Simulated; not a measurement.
Program: an electronic-structure code. Geometries: PBE0-D4/def2-TZVP. ΔE: electronic, gas phase. CCSD(T)/CBS is the MP2 limit (def2-TZVPP, def2-QZVPP) plus CCSD(T) − MP2 in def2-TZVPP, frozen cores. This one scheme is used for every species. Functionals use def2-TZVPP. B3LYP here is the variant with VWN-RPA as its local correlation; programs differ in this. For Ge outer-core shells are correlated without core-valence functions, which leaves a few kJ/mol of doubt a bond. Scalar relativity is left out up to krypton.

`C[CH]([AlH2])[GeH3]` + HCl → `[AlH2][Cl]` + `C[CH2][GeH3]`  (ligand exchange at the Al–C bond)

CCSD(T)/CBS gives -170.9 kJ/mol.

**Question.** Another level gave -181.6 kJ/mol. Which?
A. PBE/def2-TZVPP
B. PBE0/def2-TZVPP
C. B3LYP/def2-TZVPP
D. HF/def2-TZVPP

**Answer.** C. B3LYP -181.6, PBE -169.5, HF/def2-TZVPP -197.7, PBE0 -174.1 kJ/mol.

Largest T1 diagnostic among the species: 0.011.

In def2-TZVPP, CCSD(T) changes the Hartree–Fock value by +28.5 kJ/mol (the triples alone add +3.8 kJ/mol) and MP2 changes it by +26.4 kJ/mol. From PBE to PBE0 (25 % exact exchange), in def2-TZVPP and without D4, ΔE moves by −4.5 kJ/mol. The D4 term adds +8.2 kJ/mol with B3LYP and +4.7 kJ/mol with PBE0; it sums over pairs of atoms, weighted by their polarisabilities, and B3LYP, whose exchange is more repulsive, gets the larger term.

CCSD(T)/CBS has its own doubt, a few kJ/mol and more with outer-core shells, so smaller differences from it don't rank the levels.

Wall times of runs on species here (2 to 13 atoms): PBE0-D4/def2-TZVPP single point (4 runs), 0.2 to 3.8 s each; CCSD(T)/def2-TZVPP single point (4 runs), 0.25 s to 3.9 min each. They ran on 2 to 4 threads of Arm Neoverse V1 or Arm Neoverse V2 (where recorded). Some hosts were shared, and the program was a development build.
